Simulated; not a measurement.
Someone proposes this structure and relaxes it. In(Me)2(Et), start shape: trigonal planar.

```xyz
16

In    -0.5706    -0.0042     0.3548
C     -1.6964    -1.9541     0.3548
H     -1.3578    -2.5868     1.1748
H     -1.5336    -2.4755    -0.5877
H     -2.7642    -1.7728     0.4761
C     -1.6968     1.9464     0.3548
H     -2.7576     1.7709     0.5309
H     -1.5726     2.4471    -0.6049
H     -1.3134     2.5992     1.1384
C      1.7000    -0.0042     0.3548
C      2.2585     0.0096    -1.0643
H      2.0477    -0.8904     0.8930
H      2.0543     0.8746     0.9026
H      1.9029     0.8848    -1.6114
H      1.9484    -0.8821    -1.6117
H      3.3512     0.0376    -1.0551
```
Charge 0, spin multiplicity 1.

Q: Describe the outcome of relaxing it with PBE/def2-TZVP with def2 ECPs, restricted.

A: After 6 energy evaluations the energy has fallen by 7.90 kJ/mol and the intended bonds are there, in a shape that is trigonal planar. The end point (Cs): probably a shallow saddle point (24i cm⁻¹, 21i cm⁻¹, 14i cm⁻¹; another run reaches a lower structure with the same bonds).

Final geometry:
Bond lengths (Å): In1–C2 2.189, In1–C6 2.189, In1–C10 2.205, C2–H3 1.099, C2–H4 1.100, C2–H5 1.097, C6–H7 1.097, C6–H8 1.100, C6–H9 1.099, C10–C11 1.535, C10–H12 1.101, C10–H13 1.101, C11–H14 1.101, C11–H15 1.101, C11–H16 1.103; angles (°): C2–In1–C6 120.3, C2–In1–C10 119.9, C6–In1–C10 119.8, In1–C2–H3 110.1, In1–C2–H4 109.6, In1–C2–H5 111.5, H3–C2–H4 107.6, H3–C2–H5 109.2, H4–C2–H5 108.7, In1–C6–H7 111.5, In1–C6–H8 109.5, In1–C6–H9 110.3, H7–C6–H8 108.6, H7–C6–H9 109.2, H8–C6–H9 107.6, In1–C10–C11 112.8, In1–C10–H12 108.0, In1–C10–H13 108.0, C11–C10–H12 110.4, C11–C10–H13 110.4, H12–C10–H13 107.1, C10–C11–H14 112.1, C10–C11–H15 112.1, C10–C11–H16 111.8, H14–C11–H15 107.1, H14–C11–H16 106.7, H15–C11–H16 106.7.

Another start of this set ends 2.61 kJ/mol lower at this level (trigonal planar; that end against this one: another conformation, C–C–In–C torsions 1/179° against 88/89°; C1). Bonds are judged by distance (1.2 times the sum of covalent radii, 1.32 for bridging hydrogen, 1.5 where pieces are held stiffly; atoms across a flat four-ring of two O, N, S or halogen bridges, and doubly bridged s-block atoms, are not joined).
